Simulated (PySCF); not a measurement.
## ²⁹Si chemical shifts

- geometry: GFN2-xTB
- NMR shieldings at PBE0/pcSseg-1/GIAO
- run in PySCF
- fast rotation and ring inversion assumed for equivalent nuclei, one computed conformer, no solvent model, non-relativistic Hamiltonian

Shieldings were converted by a linear fit to measured shifts: ²⁹Si (scatter 8.9 ppm rms, 25.8 ppm with the 6 outliers that the fit left out vs TMS, solution or neat liquid). Occasional misses reach two or three times the rms, and more in compound classes unlike the fitted ones.

**Question.** Give the ²⁹Si shifts of `C#C[SiH2][Si@H]1C[C@H](O[SiH3])C1`, `CO[Si@@H]1CO[Si@H]1S[SiH3]`, `CC(=O)C1=C[SiH2]C1([SiH3])[SiH3]`, `C#C[SiH2]C[SiH](F)F`, `CC(C)(CC#N)C[SiH2]P`.

**Answer.** 
| compound | environment | δ (ppm) |
| --- | --- | --- |
| [CH:1]#[C:2][SiH2:3][Si@H:4]1[CH2:5][C@H:6]([O:7][SiH3:8])[CH2:9]1 | Si8: silicon bonded to O, 3 H | -46.4 |
| [CH:1]#[C:2][SiH2:3][Si@H:4]1[CH2:5][C@H:6]([O:7][SiH3:8])[CH2:9]1 | Si4: silicon bonded to 2 C, Si, H, in a 4-membered ring | -60.9 |
| [CH:1]#[C:2][SiH2:3][Si@H:4]1[CH2:5][C@H:6]([O:7][SiH3:8])[CH2:9]1 | Si3: silicon bonded to C, Si, 2 H | -87.8 |
| [CH3:1][O:2][Si@@H:3]1[CH2:4][O:5][Si@H:6]1[S:7][SiH3:8] | Si6: silicon bonded to O, S, Si, H, in a 4-membered ring | 23.9 |
| [CH3:1][O:2][Si@@H:3]1[CH2:4][O:5][Si@H:6]1[S:7][SiH3:8] | Si3: silicon bonded to C, O, Si, H, in a 4-membered ring | 8.6 |
| [CH3:1][O:2][Si@@H:3]1[CH2:4][O:5][Si@H:6]1[S:7][SiH3:8] | Si8: silicon bonded to S, 3 H | -58.4 |
| [CH3:1][C:2](=[O:3])[C:4]1=[CH:5][SiH2:6][C:7]1([SiH3:8])[SiH3:9] | Si6: silicon bonded to 2 C, 2 H, in a 4-membered ring | -44.8 |
| [CH3:1][C:2](=[O:3])[C:4]1=[CH:5][SiH2:6][C:7]1([SiH3:8])[SiH3:9] | Si8/9: silicon bonded to C, 3 H (×2) | -58.1 |
| [CH:1]#[C:2][SiH2:3][CH2:4][SiH:5]([F:6])[F:7] | Si5: silicon bonded to C, 2 F, H | -7.9 |
| [CH:1]#[C:2][SiH2:3][CH2:4][SiH:5]([F:6])[F:7] | Si3: silicon bonded to 2 C, 2 H | -65.3 |
| CC(C)(CC#N)C[SiH2]P | silicon bonded to C, P, 2 H | -54.1 |

**Question.** Order these by ²⁹Si shift, lowest first.
A. C[C@@H]([SiH](O)O)[S@](C)=O
B. C[Si@@H](O)OC[S@@](C)=O
C. CC[C@@H]1CCO[Si@@H]1N
D. CC(C)[C@@H]([SiH3])C(N)=O

**Answer.** D (-58.1 ppm, silicon bonded to C, 3 H), A (-29.1 ppm, silicon bonded to C, 2 O, H), B (-18.6 ppm, silicon bonded to C, 2 O, H), C (-1.0 ppm, silicon bonded to C, N, O, H, in a 5-membered ring).

Timing: 9 timed runs behind this (PBE0/pcSseg-1 NMR shielding; inputs of 13 to 23 atoms) needed 43 s to 2.7 min of wall time each (median 84 s), on one thread of various AMD EPYC, Arm Neoverse and Intel Xeon processors. The hosts were shared, so the times are rough.
